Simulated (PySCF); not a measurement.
The same groups moved round the core (silole methyl). Isolated molecules, 0 K electronic values unless said otherwise. Strings in code marks are SMILES.

The four lowest singlet excitations (Tamm–Dancoff). The numbers are results of ωB97X-D3(BJ)/def2-TZVP // PBE0-D3(BJ)/def2-TZVP (PySCF), not measurements. Excitations are Tamm–Dancoff values on a coarser integration grid. The basis has no diffuse functions, so Rydberg states are missing or too high.

```tsv
state	energy (eV)	wavelength (nm)	oscillator strength
S1	4.72	262	0.118
S2	5.87	211	0.000
S3	6.42	193	0.007
S4	6.84	181	0.001
```

Problem. Say which member gives these states.
(A) `CC1=C[SiH2]C=C1`
(B) `CC1=CC=C[SiH2]1`
(C) `C[SiH]1C=CC=C1`

Solution. B, `CC1=CC=C[SiH2]1`
